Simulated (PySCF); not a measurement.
Simulated C 1s region for `C=C/C=N\N[SiH3]`, binding energy against the vacuum level.

Every computed line was given a Gaussian of 0.7 eV full width at half maximum and an area set by the number of equivalent atoms; the highest printed point is 100. The calculation used delta-SCF UKS SCAN, pcX-2 on the ionised atom, pcseg-1 elsewhere, spin-free X2C (PySCF 2.14.0).

binding energy (eV), intensity and a bar:
```
    288.8          0 
    288.9          0 
    289.0          1 
    289.1          2 #
    289.2          5 #
    289.3          9 ###
    289.4         16 #####
    289.5         25 ########
    289.6         35 ###########
    289.7         44 #############
    289.8         50 ###############
    289.9         52 ################
    290.0         50 ###############
    290.1         47 ##############
    290.2         48 ##############
    290.3         54 ################
    290.4         67 ####################
    290.5         82 #########################
    290.6         95 ############################
    290.7        100 ##############################
    290.8         95 #############################
    290.9         82 #########################
    291.0         63 ###################
    291.1         43 #############
    291.2         27 ########
    291.3         15 ####
    291.4          7 ##
    291.5          3 #
    291.6          1 
    291.7          0 
    291.8          0
```

Count the maxima, the lines and the sites behind this envelope.

The curve has 2 maxima (at 289.9 and 290.7 eV). Under it lie 3 lines from 3 inequivalent carbon sites. At this width some lines have no maximum of their own.

Decompose the envelope and assign each component. Numbering: `[CH2:1]=[CH:2]/[CH:3]=[N:4]\[NH:5][SiH3:6]`.

| position (eV) | relative area | line | atoms | environment |
| --- | --- | --- | --- | --- |
| 289.85 | 1 | C 1s | C1 | terminal =CH2 carbon |
| 290.67 | 1 | C 1s | C2 | alkene CH carbon |
| 290.75 | 1 | C 1s | C3 | C=N carbon |

What are the centre and the root-mean-square width of the whole band?

The area-weighted mean of the lines is 290.43 eV. Their own spread about it is 0.41 eV (rms) and each Gaussian has σ = 0.7/2.355 = 0.30 eV; the variances add, which gives 0.51 eV.

Lowest listed C 1s: C1, bonded to C (double bond) and 2 H. Highest, 0.90 eV above it: C3, bonded to N (double bond), C and H. The widest gap between neighbouring values is 0.82 eV, between 289.85 and 290.67 eV. Summing the Pauling electronegativity differences to the bonded atoms, each weighted by its formal bond order, gives -0.70 for the lowest site and +0.63 for the highest; no listed site has a larger sum than the highest.

The curve has no shake-up lines and no vibrational structure. Spin contamination (⟨S²⟩ against 0.75 for a pure doublet) is marked for C 1s of C2 (0.93), which makes this value less certain. Geometry: GFN2-xTB, one conformer, isolated molecule.

Shape of the structure used: `[CH2:1]=[CH:2]/[CH:3]=[N:4]\[NH:5][SiH3:6]`: C1–C2–C3–N4 180°, C3–N4–N5–Si6 180°.

The PySCF run behind this (14 atoms in its input) took 4.9 min on one thread (processor not recorded).
